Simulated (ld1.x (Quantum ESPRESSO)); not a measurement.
# Se (Z = 34): PAW pseudisation with PBE, scalar-relativistic reference atom.

ld1.x (Quantum ESPRESSO) 7.5 was run on this input:

```
&input
   title='Se', zed=34., rel=1, dft='PBE', iswitch=3,
   config='[Ar] 3d10 4s2 4p4',
   nld=2, rlderiv=2.00, eminld=-3.0, emaxld=5.0, deld=0.02
 /
 &inputp
   pseudotype=3, lpaw=.true., tm=.true., lloc=-1, rcloc=1.80,
   nlcc=.true., new_core_ps=.true., rcore=1.20,
   which_augfun='BESSEL', rmatch_augfun=1.25,
   file_pseudopw='Se.UPF', file_wfcaegen='ae.wfc', file_wfcncgen='nc.wfc', file_beta='beta', file_chi='chi', file_wfcusgen='us.wfc'
 /
4
4S  1  0   2.00   0.00  1.45  1.85  0.0
4S  1  0   0.00   3.30  1.45  1.85  0.0
4P  2  1   4.00   0.00  1.10  1.45  0.0
4P  2  1   0.00   0.35  1.10  1.45  0.0
 &test
   configts(1)='4s2 4p4'
 /
```

Command:

```bash
ld1.x < Se.in > Se.out
```

The program printed (shortened: banner, matrices, multipoles, cross overlaps and the repeated all-electron block are left out):

```
[... start of the log left out ...]
     s(2S/2S) =  1.000000  <r> =   0.1959  <r2> =    0.0453  r(max) =   0.1651
     s(2P/2P) =  1.000000  <r> =   0.1711  <r2> =    0.0359  r(max) =   0.1318
     s(3S/3S) =  1.000000  <r> =   0.5740  <r2> =    0.3794  r(max) =   0.5021
     s(3P/3P) =  1.000000  <r> =   0.5896  <r2> =    0.4078  r(max) =   0.5021
     s(3D/3D) =  1.000000  <r> =   0.6306  <r2> =    0.4978  r(max) =   0.4544
     s(4S/4S) =  1.000000  <r> =   1.7954  <r2> =    3.7077  r(max) =   1.5085
     s(4P/4P) =  1.000000  <r> =   2.3024  <r2> =    6.2781  r(max) =   1.8196

     ------------------------ End of All-electron run ------------------------

     --------------------- Generating PAW atomic setup --------------------

      Generating local potential from pseudized AE potential:
      Matching radius rcloc =   1.8000

      Local pseudo, rcloc= 1.820 Estimated cut-off energy=     7.46 Ry

      Computing core charge for nlcc:

       r > 1.20 : true rho core
      Core charge pseudized with two Bessel functions
      Integrated core pseudo-charge :   9.64
      Wfc-us  4S rcutus= 1.866  Estimated cut-off energy=    13.71 Ry
      Wfc-us  4S rcutus= 1.866  Estimated cut-off energy=    27.48 Ry
      Wfc-us  4P rcutus= 1.453  Estimated cut-off energy=    33.87 Ry
      Wfc-us  4P rcutus= 1.453  Estimated cut-off energy=    34.88 Ry

     Required augmentation: BESSEL   radius:    1.250000
     Suggested rho cutoff for augmentation:  34.84 Ry

 %%%%%%%%%%%%%%%%%%%%%%%%%%%%%%%%%%%%%%%%%%%%%%%%%%%%%%%%%%%%%%%%%%%%%%%%%%%%%%
     Error in routine new_paw_hamiltonian (1):
     negative rho
 %%%%%%%%%%%%%%%%%%%%%%%%%%%%%%%%%%%%%%%%%%%%%%%%%%%%%%%%%%%%%%%%%%%%%%%%%%%%%%

     stopping ...
```

The run stopped because the spherical valence density built from the smooth waves and the augmentation charge turned negative at some radius.

The run took about 0.17 s on one core of a shared server CPU.
